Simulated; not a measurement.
`[CH3][Ga]([SiH3])[GeH]([CH3])[SiH3]` → `[CH3][Ga][SiH3]`• + `[CH3][GeH][SiH3]`•  (homolysis of the Ga–Ge bond)

Calculated with an electronic-structure code (gas phase, PBE0-D4/def2-TZVP geometries, no zero-point term in ΔE). CCSD(T)/CBS is the MP2 limit (def2-TZVPP, def2-QZVPP) plus CCSD(T) − MP2 in def2-TZVPP, frozen cores. DFT in def2-TZVPP. B3LYP here is the variant with VWN-RPA as its local correlation; programs differ in this. HSE06 is defined as in plane-wave codes. No spin–orbit coupling; open shells (•) take unrestricted orbitals. For Ga, Ge outer-core shells are correlated without core-valence functions, which leaves a few kJ/mol of doubt a bond. Scalar relativity is left out up to krypton. One conformer a species, not always the lowest.

```json
{"level": "PBE-D4", "ΔE (kcal/mol)": "65.1", "difference from CCSD(T)/CBS": "-5.7"}
{"level": "B97M-V", "ΔE (kcal/mol)": "65.4", "difference from CCSD(T)/CBS": "-5.4"}
{"level": "B3LYP-D4", "ΔE (kcal/mol)": "64.1", "difference from CCSD(T)/CBS": "-6.7"}
{"level": "ωB97X-V", "ΔE (kcal/mol)": "68.6", "difference from CCSD(T)/CBS": "-2.2"}
{"level": "ωB97M-V", "ΔE (kcal/mol)": "65.7", "difference from CCSD(T)/CBS": "-5.1"}
{"level": "B2PLYP", "ΔE (kcal/mol)": "63.5", "difference from CCSD(T)/CBS": "-7.3"}
{"level": "PBE-QIDH", "ΔE (kcal/mol)": "67.4", "difference from CCSD(T)/CBS": "-3.4"}
{"level": "r2SCAN", "ΔE (kcal/mol)": "62.2", "difference from CCSD(T)/CBS": "-8.6"}
{"level": "r2SCANh", "ΔE (kcal/mol)": "62.1", "difference from CCSD(T)/CBS": "-8.7"}
{"level": "HSE06", "ΔE (kcal/mol)": "62.5", "difference from CCSD(T)/CBS": "-8.3"}
{"level": "HF/def2-SVP", "ΔE (kcal/mol)": "45.0", "difference from CCSD(T)/CBS": "-25.8"}
{"level": "MP2/def2-SVP", "ΔE (kcal/mol)": "66.3", "difference from CCSD(T)/CBS": "-4.5"}
{"level": "CCSD/def2-SVP", "ΔE (kcal/mol)": "62.9", "difference from CCSD(T)/CBS": "-7.9"}
{"level": "SCS-MP2/def2-TZVPP", "ΔE (kcal/mol)": "69.3", "difference from CCSD(T)/CBS": "-1.5"}
{"level": "SCS-MP2/def2-QZVPP", "ΔE (kcal/mol)": "70.3", "difference from CCSD(T)/CBS": "-0.5"}
{"level": "HF/CBS(def2)", "ΔE (kcal/mol)": "43.0", "difference from CCSD(T)/CBS": "-27.8"}
{"level": "CCSD(T)/CBS", "ΔE (kcal/mol)": "70.8", "difference from CCSD(T)/CBS": "0"}
```

Largest T1 diagnostic among the species: 0.014.

The D4 term adds +5.5 kcal/mol with B3LYP and +3.3 kcal/mol with PBE0; it sums over pairs of atoms, weighted by their polarisabilities, and B3LYP, whose exchange is more repulsive, gets the larger term. From PBE to PBE0 (25 % exact exchange), in def2-TZVPP and without D4, ΔE moves by +1.1 kcal/mol.

CCSD(T)/CBS has its own doubt, a few kJ/mol and more with outer-core shells, so smaller differences from it don't rank the levels.

Wall times of runs on species here (9 to 19 atoms): PBE-D4/def2-TZVPP single point (3 runs), 2.1 to 2.7 s each on 4 threads, plus one NVIDIA H100 GPU for one of the runs; B97M-V/def2-TZVPP single point (3 runs), 3.2 to 7.5 s each on 4 threads, plus one NVIDIA H100 GPU for one of the runs; MP2/def2-QZVPP single point (3 runs), 11 to 26 s each on 4 threads, plus one NVIDIA H100 GPU for one of the runs; CCSD(T)/def2-TZVPP single point (3 runs), 24 s to 2.7 min each on 4 threads, plus one NVIDIA H100 GPU for one of the runs. They ran on various AMD EPYC and Intel Xeon processors. The hosts and some GPUs were shared, so the times are rough. The program was a development build.
